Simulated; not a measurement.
Isoelectronic series with 59 electrons, each ion in its NIST ground configuration. All-electron calculation, scalar-relativistic Kohn-Sham, PBE, spin-polarised, spherical densities, finite nucleus; open shells are filled with parallel spins first (spin-orbit coupling, left out, can overturn this in heavy ions); Fermi nuclear charge, rms radius of each element as measured or else 0.836 A^(1/3) + 0.57 fm. Program: a radial shooting solver on a logarithmic mesh with Libxc functionals. Total energies (hartree) and mean radii <r> (bohr) (* marks an orbital that is empty in some or all of the ions):

ion     configuration  E (hartree)  5s down*  5s up*  4f down   4f up  4d down   4d up
Pu35+  [Kr] 4d10 4f13  -28941.5999    0.5750  0.5747   0.3216  0.3214   0.3354  0.3353
Cm37+  [Kr] 4d10 4f13  -30500.9959    0.5524  0.5521   0.3096  0.3094   0.3244  0.3243
Cf39+  [Kr] 4d10 4f13  -32114.9211    0.5312  0.5310   0.2985  0.2983   0.3141  0.3140
Fm41+  [Kr] 4d10 4f13  -33785.7368    0.5113  0.5111   0.2882  0.2881   0.3044  0.3043
No43+  [Kr] 4d10 4f13  -35515.9312    0.4926  0.4924   0.2786  0.2785   0.2953  0.2952

Cost: 5 timed runs behind this took 0.21 to 0.34 s of wall time each (median 0.21 s), on one thread (processor not recorded).
